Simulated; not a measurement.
Someone proposes this structure and relaxes it. In(CH3)2(OH), start shape: trigonal planar.

```xyz
11

In    -0.2461    -0.4262     0.0799
C      2.0162    -0.4262     0.0799
H      2.3801    -0.4262     1.1074
H      2.3801    -1.3160    -0.4338
H      2.3801     0.4636    -0.4338
C     -1.3772     1.5330     0.0799
H     -1.5592     1.8481    -0.9476
H     -2.3298     1.4032     0.5937
H     -0.7885     2.2930     0.5937
O     -1.3253    -2.2956     0.0799
H     -1.5303    -2.6506    -0.7992
```
Charge 0, spin multiplicity 1.

Level of theory: PBE0-D3(BJ)/def2-TZVP with def2 ECPs, restricted as run.

After 32 energy evaluations the energy has fallen by 0.53 eV and the intended bonds are there, in a shape that is planar with angles of 109°, 114° and 137°. The end point (C1): very flat minimum (lowest mode 12 cm⁻¹; its symmetry is not resolved).

Final distances In1–C2 2.148 Å, In1–C6 2.137 Å, In1–O10 2.007 Å; angles at In1 109, 114, 137°.

Bonds are judged by distance (1.2 times the sum of covalent radii, 1.32 for bridging hydrogen, 1.5 where pieces are held stiffly; atoms across a flat four-ring of two O, N, S or halogen bridges, and doubly bridged s-block atoms, are not joined).
